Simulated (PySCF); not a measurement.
## Electron correlation in Fr⁵⁹⁺ (francium, charge +59)

Starting occupation: [Ar] 3d10. Computed with PySCF 2.14 in an even-tempered Gaussian basis (17 s from 6.3 bohr⁻², ratio 2.6; 15 p from 8.2 bohr⁻², ratio 2.6; 10 d from 8.2 bohr⁻², ratio 2.6; 5 f from 8.4 bohr⁻², ratio 2.8), with X2C-1e with screened-nucleus spin-orbit coupling, Gaussian nucleus. Frozen: [Ar]; 10 electrons correlated; the 96 highest virtual spinors left out.

MP2 pair energies summed by pair of shells (mhartree):

| pair | energy | share (%) |
| --- | --- | --- |
| 3d3/2-3d5/2 | -190.57 | 49.6 |
| 3d5/2-3d5/2 | -135.12 | 35.2 |
| 3d3/2-3d3/2 | -58.54 | 15.2 |

Total MP2 correlation energy: -384.23 mhartree.

The virtual space was cut to 70 spinors, which keep -379.79 of the -384.23 mhartree of MP2 correlation.

```json
{"level": "CCSD", "correlation energy (mhartree)": "-376.90"}
{"level": "(T)", "correlation energy (mhartree)": "-0.10"}
{"level": "CCSD(T)", "correlation energy (mhartree)": "-377.00"}
```

Diagnostics: T1 = 3.4e-05, largest double amplitude 0.004.

Cost of the coupled-cluster step: 63 s of wall time on 1 thread of Neoverse-V2 (shared host), for 10 occupied and 70 virtual spinors.

Iterations:

```
Init t2, MP2 energy = -0.37979278899673
CCSD nocc = 10, nmo = 80
Init t2, MP2 energy = -0.37979278899673
Init E_corr(GCCSD) = -0.37979278899673
cycle = 1  E_corr(GCCSD) = -0.376851702962963  dE = 0.00294108603  norm(t1,t2) = 0.000375724
cycle = 2  E_corr(GCCSD) = -0.376900102627504  dE = -4.83996645e-05  norm(t1,t2) = 7.32463e-06
cycle = 3  E_corr(GCCSD) = -0.376899968985491  dE = 1.33642012e-07  norm(t1,t2) = 2.42539e-07
cycle = 4  E_corr(GCCSD) = -0.376899988936068  dE = -1.99505766e-08  norm(t1,t2) = 6.73507e-09
cycle = 5  E_corr(GCCSD) = -0.376899989122884  dE = -1.86816673e-10  norm(t1,t2) = 6.89648e-11
GCCSD converged
E(GCCSD) = -21371.43128139234  E_corr = -0.3768999891228845
```

At this charge the one-electron X2C treatment keeps the bare 1/r₁₂, with no two-electron picture change or Breit term. The effect here is smaller than on the frozen 1s shell.
